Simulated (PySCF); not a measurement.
PySCF input for Mg(Cl)(SMe) (CH3ClMgS), SMILES [Cl][Mg][S]C, B3LYP/def2-TZVPD. The structure is a stationary point at B3LYP-D3(BJ)/def2-SVP. The values are those of a single conformer.

```python
import numpy as np
from pyscf import gto, scf, dft, lo
from pyscf.data import radii
from pyscf.prop.polarizability import rks as pol

mol = gto.M(
    atom='''
    Mg    0.21553011   -0.49891742    0.00000000
    Cl   -0.18224752   -2.66594619   -0.00000000
    S     0.66742668    1.75493443   -0.00000000
    C    -1.01869526    2.51946118   -0.00000000
    H    -1.59285708    2.25219892    0.89834563
    H    -0.86909469    3.60797841   -0.00000000
    H    -1.59285708    2.25219892   -0.89834562
    ''',
    basis='def2-TZVPD',
    charge=0,
    spin=0,
    symmetry=True,
    max_memory=1600,
    verbose=4,
)
mf = dft.RKS(mol, xc='b3lyp').density_fit(auxbasis='def2-universal-jkfit')
mf.grids.level = 3
mf.conv_tol = 1e-10
mf.max_cycle = 100
mf.kernel()
mf.analyze()

# [left out here: the lines that compute and print the populations, bond orders and multipoles]
```

Log of the run:

```
PySCF version 2.14.0

[INPUT] verbose = 4
[INPUT] num. atoms = 7
[INPUT] num. electrons = 54
[INPUT] charge = 0
[INPUT] spin (= nelec alpha-beta = 2S) = 0
[INPUT] symmetry True subgroup None
[INPUT] Mole.unit = angstrom
[INPUT] Symbol           X                Y                Z      unit          X                Y                Z       unit  Magmom
[INPUT]  1 Mg     0.215530110000  -0.498917420000   0.000000000000 AA    0.407292879497  -0.942817282575   0.000000000000 Bohr   0.0
[INPUT]  2 Cl    -0.182247520000  -2.665946190000   0.000000000000 AA   -0.344397899681  -5.037908161928   0.000000000000 Bohr   0.0
[INPUT]  3 S      0.667426680000   1.754934430000   0.000000000000 AA    1.261253633428   3.316345439270   0.000000000000 Bohr   0.0
[INPUT]  4 C     -1.018695260000   2.519461180000   0.000000000000 AA   -1.925055045793   4.761091611674   0.000000000000 Bohr   0.0
[INPUT]  5 H     -1.592857080000   2.252198920000   0.898345630000 AA   -3.010063636774   4.256039136841   1.697627205900 Bohr   0.0
[INPUT]  6 H     -0.869094690000   3.607978410000   0.000000000000 AA   -1.642350940414   6.818091058244   0.000000000000 Bohr   0.0
[INPUT]  7 H     -1.592857080000   2.252198920000  -0.898345620000 AA   -3.010063636774   4.256039136841  -1.697627187003 Bohr   0.0

nuclear repulsion = 204.569834969692
point group symmetry = Cs
symmetry origin: [-1.74974639e-09 -2.09969579e-09  3.49949284e-10]
symmetry axis x: [ 1.00000000e+00  9.60756974e-10 -8.52181837e-10]
symmetry axis y: [ 9.60756974e-10 -1.00000000e+00 -9.67765032e-11]
symmetry axis z: [ 8.52181837e-10 -9.67765006e-11  1.00000000e+00]
num. orbitals of irrep A' = 127
num. orbitals of irrep A" = 64
number of shells = 73
number of NR pGTOs = 285
number of NR cGTOs = 191
basis = def2-TZVPD
ecp = {}


******** <class 'pyscf.df.df_jk.DFSymAdaptedRKS'> ********
method = DFSymAdaptedRKS
initial guess = minao
damping factor = 0
level_shift factor = 0
DIIS = <class 'pyscf.scf.diis.CDIIS'>
diis_start_cycle = 1
[...]
MO #141 (A' #94), energy= 2.04733401695086 occ= 0
MO #142 (A' #95), energy= 2.07609957584189 occ= 0
MO #143 (A" #48), energy= 2.10110162416045 occ= 0
MO #144 (A' #96), energy= 2.10282751337294 occ= 0
MO #145 (A" #49), energy= 2.10482018875388 occ= 0
MO #146 (A' #97), energy= 2.10483557072351 occ= 0
MO #147 (A' #98), energy= 2.15474645349783 occ= 0
MO #148 (A" #50), energy= 2.17664850518826 occ= 0
MO #149 (A" #51), energy= 2.1937119759512 occ= 0
MO #150 (A' #99), energy= 2.200475141312 occ= 0
MO #151 (A' #100), energy= 2.26376427920603 occ= 0
MO #152 (A' #101), energy= 2.29812388134976 occ= 0
MO #153 (A" #52), energy= 2.43379395771528 occ= 0
MO #154 (A" #53), energy= 2.44384343499257 occ= 0
MO #155 (A' #102), energy= 2.44829799017757 occ= 0
MO #156 (A' #103), energy= 2.46837356735761 occ= 0
MO #157 (A' #104), energy= 2.48211220731102 occ= 0
MO #158 (A" #54), energy= 2.53573410783527 occ= 0
MO #159 (A' #105), energy= 2.60502555546943 occ= 0
MO #160 (A" #55), energy= 2.65470210483583 occ= 0
MO #161 (A' #106), energy= 2.68215859445097 occ= 0
MO #162 (A' #107), energy= 2.70367846501227 occ= 0
MO #163 (A' #108), energy= 2.807081882724 occ= 0
MO #164 (A' #109), energy= 3.04425426416624 occ= 0
MO #165 (A" #56), energy= 3.15229596956129 occ= 0
MO #166 (A' #110), energy= 3.16768425151398 occ= 0
MO #167 (A" #57), energy= 3.32234068389754 occ= 0
MO #168 (A' #111), energy= 3.35154014875247 occ= 0
MO #169 (A" #58), energy= 3.38438845810718 occ= 0
MO #170 (A' #112), energy= 3.55980795639385 occ= 0
MO #171 (A" #59), energy= 3.61568332328221 occ= 0
MO #172 (A' #113), energy= 3.6461138510642 occ= 0
MO #173 (A' #114), energy= 3.72834309703433 occ= 0
MO #174 (A" #60), energy= 4.27453807922466 occ= 0
MO #175 (A' #115), energy= 4.31534839081078 occ= 0
MO #176 (A' #116), energy= 4.50409246512587 occ= 0
MO #177 (A' #117), energy= 5.12695804385707 occ= 0
MO #178 (A" #61), energy= 6.39741994176323 occ= 0
MO #179 (A' #118), energy= 6.39792207697895 occ= 0
MO #180 (A" #62), energy= 6.43927788272752 occ= 0
MO #181 (A' #119), energy= 6.45279898928538 occ= 0
MO #182 (A' #120), energy= 6.70658478851394 occ= 0
MO #183 (A" #63), energy= 9.01061799066417 occ= 0
MO #184 (A' #121), energy= 9.14703875119043 occ= 0
MO #185 (A' #122), energy= 9.33539030838927 occ= 0
MO #186 (A" #64), energy= 10.8466901883648 occ= 0
MO #187 (A' #123), energy= 10.8742447266184 occ= 0
MO #188 (A' #124), energy= 10.9881444474031 occ= 0
MO #189 (A' #125), energy= 19.3312765298126 occ= 0
MO #190 (A' #126), energy= 22.2482560819443 occ= 0
MO #191 (A' #127), energy= 25.1052055562279 occ= 0
 ** Mulliken pop on meta-lowdin orthogonal AOs  **
 ** Mulliken pop  **
pop of  0 Mg 1s           1.99998
pop of  0 Mg 2s           1.99967
pop of  0 Mg 3s           0.49094
pop of  0 Mg 4s           0.00814
pop of  0 Mg 5s           0.00020
pop of  0 Mg 2px          1.99981
pop of  0 Mg 2py          1.99988
pop of  0 Mg 2pz          1.99982
pop of  0 Mg 3px          0.00818
pop of  0 Mg 3py          0.01026
pop of  0 Mg 3pz          0.02246
pop of  0 Mg 4px          0.00114
pop of  0 Mg 4py          0.00654
pop of  0 Mg 4pz          0.00160
pop of  0 Mg 5px          0.00201
pop of  0 Mg 5py          0.00424
pop of  0 Mg 5pz          0.00308
pop of  0 Mg 6px          0.00022
pop of  0 Mg 6py          0.00378
pop of  0 Mg 6pz          0.00008
pop of  0 Mg 3dxy         0.00062
pop of  0 Mg 3dyz         0.00094
pop of  0 Mg 3dz^2        0.00022
pop of  0 Mg 3dxz         0.00004
pop of  0 Mg 3dx2-y2      0.00061
pop of  0 Mg 4dxy         0.00367
pop of  0 Mg 4dyz         0.00800
pop of  0 Mg 4dz^2        0.00090
pop of  0 Mg 4dxz         0.00063
pop of  0 Mg 4dx2-y2      0.00270
pop of  0 Mg 5dxy         0.00084
pop of  0 Mg 5dyz         0.00051
pop of  0 Mg 5dz^2        0.00014
pop of  0 Mg 5dxz         0.00001
pop of  0 Mg 5dx2-y2      0.00044
pop of  1 Cl 1s           1.99999
pop of  1 Cl 2s           1.99969
pop of  1 Cl 3s           1.95202
pop of  1 Cl 4s           0.00402
pop of  1 Cl 5s           0.00078
pop of  1 Cl 6s           0.00040
pop of  1 Cl 2px          1.99992
pop of  1 Cl 2py          1.99991
pop of  1 Cl 2pz          1.99992
pop of  1 Cl 3px          1.96860
pop of  1 Cl 3py          1.83037
pop of  1 Cl 3pz          1.97454
pop of  1 Cl 4px          0.00404
pop of  1 Cl 4py          0.00136
pop of  1 Cl 4pz          0.00457
pop of  1 Cl 5px          0.00018
pop of  1 Cl 5py          0.00107
pop of  1 Cl 5pz          0.00045
pop of  1 Cl 6px          0.00022
pop of  1 Cl 6py          0.00087
pop of  1 Cl 6pz          0.00031
pop of  1 Cl 7px          0.00002
pop of  1 Cl 7py          0.00017
pop of  1 Cl 7pz          0.00007
pop of  1 Cl 3dxy         0.00460
pop of  1 Cl 3dyz         0.00428
pop of  1 Cl 3dz^2        0.00207
pop of  1 Cl 3dxz         0.00014
pop of  1 Cl 3dx2-y2      0.00599
pop of  1 Cl 4dxy         0.00195
pop of  1 Cl 4dyz         0.00246
pop of  1 Cl 4dz^2        0.00028
pop of  1 Cl 4dxz         0.00008
pop of  1 Cl 4dx2-y2      0.00102
pop of  1 Cl 5dxy         0.00068
pop of  1 Cl 5dyz         0.00156
pop of  1 Cl 5dz^2        0.00012
pop of  1 Cl 5dxz         0.00005
pop of  1 Cl 5dx2-y2      0.00045
pop of  1 Cl 4f-3         0.00025
pop of  1 Cl 4f-2         0.00001
pop of  1 Cl 4f-1         0.00016
pop of  1 Cl 4f+0         0.00007
pop of  1 Cl 4f+1         0.00002
pop of  1 Cl 4f+2         0.00010
pop of  1 Cl 4f+3         0.00020
pop of  2 S 1s            1.99999
pop of  2 S 2s            1.99967
pop of  2 S 3s            1.81016
pop of  2 S 4s            0.00412
pop of  2 S 5s            0.00098
pop of  2 S 6s            0.00073
pop of  2 S 2px           1.99984
pop of  2 S 2py           1.99987
pop of  2 S 2pz           1.99991
pop of  2 S 3px           1.27128
pop of  2 S 3py           1.55754
pop of  2 S 3pz           1.93604
pop of  2 S 4px           0.00255
pop of  2 S 4py           0.00295
pop of  2 S 4pz           0.00992
pop of  2 S 5px           0.00064
pop of  2 S 5py           0.00199
pop of  2 S 5pz           0.00018
pop of  2 S 6px           0.00041
pop of  2 S 6py           0.00133
pop of  2 S 6pz           0.00041
pop of  2 S 7px           0.00007
pop of  2 S 7py           0.00015
pop of  2 S 7pz           0.00002
pop of  2 S 3dxy          0.00502
pop of  2 S 3dyz          0.00499
pop of  2 S 3dz^2         0.00533
pop of  2 S 3dxz          0.00190
pop of  2 S 3dx2-y2       0.01110
pop of  2 S 4dxy          0.00105
pop of  2 S 4dyz          0.00344
pop of  2 S 4dz^2         0.00034
pop of  2 S 4dxz          0.00025
pop of  2 S 4dx2-y2       0.00058
pop of  2 S 5dxy          0.00047
pop of  2 S 5dyz          0.00160
pop of  2 S 5dz^2         0.00034
pop of  2 S 5dxz          0.00013
pop of  2 S 5dx2-y2       0.00032
pop of  2 S 4f-3          0.00032
pop of  2 S 4f-2          0.00001
pop of  2 S 4f-1          0.00036
pop of  2 S 4f+0          0.00042
pop of  2 S 4f+1          0.00026
pop of  2 S 4f+2          0.00008
pop of  2 S 4f+3          0.00001
pop of  3 C 1s            1.99989
pop of  3 C 2s            1.07481
pop of  3 C 3s            0.00231
pop of  3 C 4s            0.00167
pop of  3 C 5s            0.00014
pop of  3 C 6s            0.00032
pop of  3 C 2px           1.00602
pop of  3 C 2py           1.12865
pop of  3 C 2pz           1.14178
pop of  3 C 3px           0.00141
pop of  3 C 3py           0.00108
pop of  3 C 3pz           0.00159
pop of  3 C 4px           0.00053
pop of  3 C 4py           0.00012
pop of  3 C 4pz           0.00001
pop of  3 C 3dxy          0.00119
pop of  3 C 3dyz          0.00107
pop of  3 C 3dz^2         0.00129
pop of  3 C 3dxz          0.00188
pop of  3 C 3dx2-y2       0.00161
pop of  3 C 4dxy          0.00007
pop of  3 C 4dyz          0.00044
pop of  3 C 4dz^2         0.00034
pop of  3 C 4dxz          0.00032
pop of  3 C 4dx2-y2       0.00080
pop of  3 C 5dxy          0.00032
pop of  3 C 5dyz          0.00070
pop of  3 C 5dz^2         0.00051
pop of  3 C 5dxz          0.00065
pop of  3 C 5dx2-y2       0.00070
pop of  3 C 4f-3          0.00089
pop of  3 C 4f-2          0.00000
pop of  3 C 4f-1          0.00037
pop of  3 C 4f+0          0.00000
pop of  3 C 4f+1          0.00124
pop of  3 C 4f+2          0.00003
pop of  3 C 4f+3          0.00002
pop of  4 H 1s            0.87478
pop of  4 H 2s            0.00333
pop of  4 H 3s            0.00250
pop of  4 H 2px           0.00053
pop of  4 H 2py           0.00032
pop of  4 H 2pz           0.00068
pop of  4 H 3px           0.00048
pop of  4 H 3py           0.00043
pop of  4 H 3pz           0.00023
pop of  5 H 1s            0.85849
pop of  5 H 2s            0.00407
pop of  5 H 3s            0.00261
pop of  5 H 2px           0.00013
pop of  5 H 2py           0.00074
pop of  5 H 2pz           0.00005
pop of  5 H 3px           0.00065
pop of  5 H 3py           0.00010
pop of  5 H 3pz           0.00041
pop of  6 H 1s            0.87478
pop of  6 H 2s            0.00333
pop of  6 H 3s            0.00250
pop of  6 H 2px           0.00053
pop of  6 H 2py           0.00032
pop of  6 H 2pz           0.00068
pop of  6 H 3px           0.00048
pop of  6 H 3py           0.00043
pop of  6 H 3pz           0.00023
 [note: PySCF takes these on meta-Lowdin orbitals]
 ** Mulliken atomic charges  **
charge of    0Mg =      1.41769
charge of    1Cl =     -0.77002
charge of    2S =     -0.63905
charge of    3C =     -0.37478
charge of    4H =      0.11671
charge of    5H =      0.13274
charge of    6H =      0.11671
Dipole moment(X, Y, Z, Debye): -1.03595,  1.49751,  0.00000
Mulliken charges [ 0.6906 -0.4518 -0.3553 -0.6243  0.266   0.2088  0.266 ] spin [0. 0. 0. 0. 0. 0. 0.]
lowdin charges [ 0.3851 -0.1718  0.2869 -0.5536  0.0184  0.0166  0.0184] spin [0. 0. 0. 0. 0. 0. 0.]
meta_lowdin charges [ 1.4177 -0.77   -0.6391 -0.3748  0.1167  0.1327  0.1167] spin [0. 0. 0. 0. 0. 0. 0.]
IAO charges [ 1.5021 -0.8056 -0.6701 -0.4811  0.1458  0.1631  0.1458] spin [0. 0. 0. 0. 0. 0. 0.]
bond order Mg1-Cl2: Mayer 0.775, Wiberg (Lowdin) 1.563
bond order Mg1-S3: Mayer 0.980, Wiberg (Lowdin) 1.161
bond order Cl2-S3: Mayer -0.025, Wiberg (Lowdin) 0.135
bond order Mg1-C4: Mayer -0.019, Wiberg (Lowdin) 0.215
bond order S3-C4: Mayer 0.886, Wiberg (Lowdin) 1.966
bond order S3-H5: Mayer 0.044, Wiberg (Lowdin) 0.174
bond order C4-H5: Mayer 0.922, Wiberg (Lowdin) 0.955
bond order S3-H6: Mayer 0.025, Wiberg (Lowdin) 0.185
bond order C4-H6: Mayer 0.962, Wiberg (Lowdin) 0.956
bond order H5-H6: Mayer 0.026, Wiberg (Lowdin) 0.122
bond order S3-H7: Mayer 0.044, Wiberg (Lowdin) 0.174
bond order C4-H7: Mayer 0.922, Wiberg (Lowdin) 0.955
bond order H5-H7: Mayer 0.003, Wiberg (Lowdin) 0.121
bond order H6-H7: Mayer 0.026, Wiberg (Lowdin) 0.122
dipole / D [-1.0359  1.4975  0.    ] traceless quadrupole (Buckingham) / D A [[  7.4223  -9.0468  -0.    ]
 [ -9.0468 -12.878    0.    ]
 [ -0.       0.       5.4558]]
ESP charges [ 0.8191 -0.4514 -0.4539 -0.3298  0.117   0.1822  0.117 ]
Isotropic polarizability 76.5898095915
Polarizability anisotropy 31.1239597732
 [note: both in bohr^3; this anisotropy is from the diagonal elements only and leaves out the xy element, -2.24]
```

The run converged.

Cost: about 80 core-seconds (a rough figure).
